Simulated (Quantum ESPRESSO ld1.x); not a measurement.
The run below uses ld1.x (Quantum ESPRESSO 7.5).

```
 &input
    atom='Pu',
    iswitch=1,
    rel=1,
    lsd=1,
    dft='SLA-VWN',
    config='[Hg] 5f6 6p5.5 7s2 7p0.5',
    verbosity='high',
    prefix='ld1',
    max_out_wfc=37,
    file_charge='ld1.rho',
 /
```

Command: `OMP_NUM_THREADS=1 ld1.x < ld1.in > ld1.out`

It prints:

```
     Program LD1 v.7.5 starts

     --------------------------- All-electron run ----------------------------

     scalar relativistic calculation

     atomic number is 94.00
     dft =SLA-VWN   lsd =1 sic =0 latt =0  beta=0.20 tr2=1.0E-14
     Exchange-correlation= SLA-VWN
                           (   1   2   0   0   0   0   0)
     mesh =2145 r(mesh) = 100.35413 a.u. xmin = -8.00 dx = 0.00800
     1 Ry =  13.60569312 eV, c = 137.03599908

     n l     nl                  e(Ry)          e(Ha)          e(eV)
     1 0     1S 1( 1.00)   -8990.513890267   -4495.256945134-122322.1730090
     2 0     2S 1( 1.00)   -1694.988086950    -847.494043475 -23061.4877582
     2 1     2P 1( 3.00)   -1396.611862638    -698.305931319 -19001.8724150
     3 0     3S 1( 1.00)    -430.921773499    -215.460886750  -5862.9894102
     3 1     3P 1( 3.00)    -348.602905277    -174.301452638  -4742.9841510
     4 0     4S 1( 1.00)    -111.143138397     -55.571569198  -1512.1794337
     4 1     4P 1( 3.00)     -84.292147435     -42.146073717  -1146.8530907
     3 2     3D 1( 5.00)    -279.773636489    -139.886818244  -3806.5142420
     5 0     5S 1( 1.00)     -25.010564520     -12.505282260   -340.2860657
     5 1     5P 1( 3.00)     -16.612370463      -8.306185232   -226.0228146
     4 2     4D 1( 5.00)     -58.183683133     -29.091841566   -791.6293375
     6 0     6S 1( 1.00)      -3.883413759      -1.941706880    -52.8365359
     5 2     5D 1( 5.00)      -8.036755419      -4.018377710   -109.3456279
     4 3     4F 1( 7.00)     -30.789539127     -15.394769564   -418.9130208
     5 3     5F 1( 6.00)      -0.405222889      -0.202611444     -5.5133383
     6 1     6P 1( 3.00)      -1.889143550      -0.944571775    -25.7031074
     7 0     7S 1( 1.00)      -0.384131375      -0.192065688     -5.2263736
     7 1     7P 1( 0.50)      -0.125159196      -0.062579598     -1.7028776
     1 0     1S 2( 1.00)   -8990.512323332   -4495.256161666-122322.1516897
     2 0     2S 2( 1.00)   -1694.984976300    -847.492488150 -23061.4454356
     2 1     2P 2( 3.00)   -1396.608599131    -698.304299565 -19001.8280127
     3 0     3S 2( 1.00)    -430.879555170    -215.439777585  -5862.4150006
     3 1     3P 2( 3.00)    -348.559144827    -174.279572414  -4742.3887597
     4 0     4S 2( 1.00)    -111.110622444     -55.555311222  -1511.7370317
     4 1     4P 2( 3.00)     -84.261893290     -42.130946645  -1146.4414621
     3 2     3D 2( 5.00)    -279.738214707    -139.869107354  -3806.0323041
     5 0     5S 2( 1.00)     -24.866146502     -12.433073251   -338.3211585
     5 1     5P 2( 3.00)     -16.429073805      -8.214536903   -223.5289365
     4 2     4D 2( 5.00)     -58.150600040     -29.075300020   -791.1792191
     6 0     6S 2( 1.00)      -3.638747799      -1.819373900    -49.5076859
     5 2     5D 2( 5.00)      -7.813885294      -3.906942647   -106.3133254
     4 3     4F 2( 7.00)     -30.743798849     -15.371899425   -418.2906926
     5 3     5F 2( 0.00)      -0.175570432      -0.087785216     -2.3887574
     6 1     6P 2( 2.50)      -1.693004877      -0.846502438    -23.0345048
     7 0     7S 2( 1.00)      -0.336518425      -0.168259213     -4.5785664
     7 1     7P 2( 0.00)      -0.100167864      -0.050083932     -1.3628532

     final scf error:  8.9E-16 reached in  33 iterations

     Etot =  -59112.528927 Ry,  -29556.264463 Ha, -804266.928304 eV
     Total magnetization:    7.00 Bohr mag.

     Ekin =   70269.169382 Ry,   35134.584691 Ha,  956060.754616 eV
     Encl = -150363.130615 Ry,  -75181.565308 Ha,-2045794.612162 eV
     Eh   =   21934.550591 Ry,   10967.275295 Ha,  298434.764131 eV
     Exc  =    -953.118284 Ry,    -476.559142 Ha,  -12967.834889 eV

     normalization and overlap integrals

     s(1S/1S) =  1.000000  <r> =   0.0132  <r2> =    0.0002  r(max) =   0.0078
     s(1S/2S) = -0.057232
     s(1S/3S) = -0.024971
     s(1S/4S) = -0.012731
     s(1S/5S) = -0.006464
     s(1S/6S) = -0.002892
     s(1S/7S) = -0.000952
     s(2S/2S) =  1.000000  <r> =   0.0554  <r2> =    0.0037  r(max) =   0.0467
     s(2S/3S) = -0.016523
     s(2S/4S) = -0.008005
     s(2S/5S) = -0.004015
     s(2S/6S) = -0.001791
     s(2S/7S) = -0.000589
     s(2P/2P) =  1.000000  <r> =   0.0520  <r2> =    0.0033  r(max) =   0.0401
     s(2P/3P) = -0.012354
     s(2P/4P) = -0.005711
     s(2P/5P) = -0.002742
     s(2P/6P) = -0.001085
     s(2P/7P) = -0.000282
     s(3S/3S) =  1.000000  <r> =   0.1431  <r2> =    0.0235  r(max) =   0.1322
     s(3S/4S) = -0.005962
     s(3S/5S) = -0.002870
     s(3S/6S) = -0.001269
     s(3S/7S) = -0.000417
     s(3P/3P) =  1.000000  <r> =   0.1480  <r2> =    0.0254  r(max) =   0.1354
     s(3P/4P) = -0.004867
     s(3P/5P) = -0.002243
     s(3P/6P) = -0.000881
     s(3P/7P) = -0.000229
     s(4S/4S) =  1.000000  <r> =   0.3093  <r2> =    0.1079  r(max) =   0.2943
     s(4S/5S) = -0.002111
     s(4S/6S) = -0.000908
     s(4S/7S) = -0.000297
     s(4P/4P) =  1.000000  <r> =   0.3343  <r2> =    0.1269  r(max) =   0.3162
     s(4P/5P) = -0.001689
     s(4P/6P) = -0.000647
     s(4P/7P) = -0.000168
     s(3D/3D) =  1.000000  <r> =   0.1347  <r2> =    0.0212  r(max) =   0.1109
     s(3D/4D) = -0.003580
     s(3D/5D) = -0.001461
     s(5S/5S) =  1.000000  <r> =   0.6392  <r2> =    0.4567  r(max) =   0.6094
     s(5S/6S) = -0.000609
     s(5S/7S) = -0.000196
     s(5P/5P) =  1.000000  <r> =   0.7218  <r2> =    0.5847  r(max) =   0.6762
     s(5P/6P) = -0.000425
     s(5P/7P) = -0.000109
     s(4D/4D) =  1.000000  <r> =   0.3464  <r2> =    0.1380  r(max) =   0.3188
     s(4D/5D) = -0.001231
     s(6S/6S) =  1.000000  <r> =   1.4082  <r2> =    2.2152  r(max) =   1.2927
     s(6S/7S) = -0.000109
     s(5D/5D) =  1.000000  <r> =   0.8451  <r2> =    0.8112  r(max) =   0.7624
     s(4F/4F) =  1.000000  <r> =   0.3406  <r2> =    0.1355  r(max) =   0.2760
     s(4F/5F) = -0.000596
     s(5F/5F) =  1.000000  <r> =   1.3736  <r2> =    2.3673  r(max) =   0.9927
     s(6P/6P) =  1.000000  <r> =   1.7522  <r2> =    3.4587  r(max) =   1.5538
     s(6P/7P) = -0.000054
     s(7S/7S) =  1.000000  <r> =   3.8429  <r2> =   16.6936  r(max) =   3.2960
     s(7P/7P) =  1.000000  <r> =   5.7080  <r2> =   37.2162  r(max) =   4.7622
     s(1S/1S) =  1.000000  <r> =   0.0132  <r2> =    0.0002  r(max) =   0.0078
     s(1S/2S) = -0.057232
     s(1S/3S) = -0.024972
     s(1S/4S) = -0.012730
     s(1S/5S) = -0.006484
     s(1S/6S) = -0.002865
     s(1S/7S) = -0.000900
     s(2S/2S) =  1.000000  <r> =   0.0554  <r2> =    0.0037  r(max) =   0.0467
     s(2S/3S) = -0.016524
     s(2S/4S) = -0.008004
     s(2S/5S) = -0.004027
     s(2S/6S) = -0.001774
     s(2S/7S) = -0.000557
     s(2P/2P) =  1.000000  <r> =   0.0520  <r2> =    0.0033  r(max) =   0.0401
     s(2P/3P) = -0.012355
     s(2P/4P) = -0.005711
     s(2P/5P) = -0.002753
     s(2P/6P) = -0.001056
     s(2P/7P) = -0.000264
     s(3S/3S) =  1.000000  <r> =   0.1431  <r2> =    0.0235  r(max) =   0.1322
     s(3S/4S) = -0.005962
     s(3S/5S) = -0.002879
     s(3S/6S) = -0.001257
     s(3S/7S) = -0.000394
     s(3P/3P) =  1.000000  <r> =   0.1479  <r2> =    0.0254  r(max) =   0.1354
     s(3P/4P) = -0.004867
     s(3P/5P) = -0.002252
     s(3P/6P) = -0.000857
     s(3P/7P) = -0.000214
     s(4S/4S) =  1.000000  <r> =   0.3093  <r2> =    0.1079  r(max) =   0.2943
     s(4S/5S) = -0.002117
     s(4S/6S) = -0.000899
     s(4S/7S) = -0.000281
     s(4P/4P) =  1.000000  <r> =   0.3343  <r2> =    0.1268  r(max) =   0.3162
     s(4P/5P) = -0.001696
     s(4P/6P) = -0.000629
     s(4P/7P) = -0.000157
     s(3D/3D) =  1.000000  <r> =   0.1347  <r2> =    0.0212  r(max) =   0.1109
     s(3D/4D) = -0.003580
     s(3D/5D) = -0.001469
     s(5S/5S) =  1.000000  <r> =   0.6379  <r2> =    0.4548  r(max) =   0.6094
     s(5S/6S) = -0.000605
     s(5S/7S) = -0.000187
     s(5P/5P) =  1.000000  <r> =   0.7198  <r2> =    0.5816  r(max) =   0.6762
     s(5P/6P) = -0.000415
     s(5P/7P) = -0.000103
     s(4D/4D) =  1.000000  <r> =   0.3464  <r2> =    0.1379  r(max) =   0.3188
     s(4D/5D) = -0.001237
     s(6S/6S) =  1.000000  <r> =   1.4185  <r2> =    2.2508  r(max) =   1.2927
     s(6S/7S) = -0.000102
     s(5D/5D) =  1.000000  <r> =   0.8422  <r2> =    0.8061  r(max) =   0.7624
     s(4F/4F) =  1.000000  <r> =   0.3404  <r2> =    0.1354  r(max) =   0.2760
     s(4F/5F) = -0.000581
     s(5F/5F) =  1.000000  <r> =   1.4636  <r2> =    2.8253  r(max) =   0.9927
     s(6P/6P) =  1.000000  <r> =   1.7870  <r2> =    3.6072  r(max) =   1.5663
     s(6P/7P) = -0.000050
     s(7S/7S) =  1.000000  <r> =   3.9928  <r2> =   18.0462  r(max) =   3.4032
     s(7P/7P) =  1.000000  <r> =   6.0414  <r2> =   41.9029  r(max) =   4.9963

     ------------------------ End of All-electron run ------------------------
```

Run on one thread of a shared host, so times are rough (Intel(R) Xeon(R) Processor @ 2.60GHz): 1.1 s of CPU time, 1.3 s wall, 33 iterations on 2145 mesh points.
